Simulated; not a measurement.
Harmonic frequencies (cm⁻¹) at PBE0-D4/def2-TZVP from the program: 199, 258, 376, 475, 627, 638, 713, 799, 869, 890, 938, 1052, 1098, 1139, 1233, 1280, 1438, 1473, 1487, 1593, 3263, 3282, 3290, 3698.

Q: Which molecule is it?
A. `Oc1ccsc1`
B. `c1cnccn1`
C. `O=C1OCCO1`
D. `Brc1ccc[nH]1`

A: D.

Wall-clock times of runs on species here: PBE0-D4/def2-TZVP vibrational analysis (4 runs), 81 s to 2.7 min each. They ran on 4 threads of Arm Neoverse V1 or Intel Xeon at 2.6 GHz (where recorded). Some shared hosts; development build.
